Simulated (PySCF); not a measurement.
C₂H₆Al₂Cl₄, charge +1, quartet, at a GFN2-xTB geometry of the parent state (such geometries of metal compounds can be far from the true shape) (a state made from the parent by changing its charge; the spin is typed, not shown lowest).

Here is a job for PySCF.
```python
from pyscf import gto, scf, dft

mol = gto.M(
    atom='''
Al    1.28354974   -0.00405151   -0.04293520
Al   -1.28327650    0.00430630   -0.05042458
C     0.00687997    1.75758629   -0.39657645
H     0.87197614    2.30426671    0.01970951
H    -0.85705231    2.30989658    0.01466463
H     0.01070645    1.96950739   -1.47152813
Cl    1.90567531   -0.01135752    1.88696771
Cl    2.56716234   -0.00392659   -1.61095405
C    -0.00453054   -1.75539543   -0.40619720
H    -0.87203976   -2.30432603    0.00202799
H     0.85698869   -2.30995590    0.00707288
H    -0.00206167   -1.96144605   -1.48229355
Cl   -1.91668763    0.00108843    1.87581498
Cl   -2.55768920    0.01276038   -1.62590713
''',
    basis='def2-svp',
    charge=1,
    spin=3,
    verbose=4,
)

mf = dft.UKS(mol)
mf.xc = 'camb3lyp'
mf = mf.density_fit(auxbasis='def2-universal-jkfit')
mf.kernel()
```

**Question.** What is the computed Mulliken (on the basis functions themselves) charges in atom order (DF-CAMB3LYP/def2-SVP in PySCF)?

**Answer.** Al1 0.37, Al2 0.37, C3 -0.24, H4 0.16, H5 0.16, H6 0.16, Cl7 -0.02, Cl8 -0.09, C9 -0.24, H10 0.16, H11 0.16, H12 0.16, Cl13 -0.02, Cl14 -0.09

**Question.** Predict the HOMO energy from DF-CAMB3LYP/def2-SVP.

**Answer.** -8.11 eV

**Question.** What is the computed nuclear repulsion energy (DF-CAMB3LYP/def2-SVP)?

**Answer.** 915.7412 Eh

These values belong to the state on which the SCF converged, which isn't shown to be the lowest.

**Question.** Roughly what does it cost on one core?

**Answer.** very roughly 70 core-seconds.
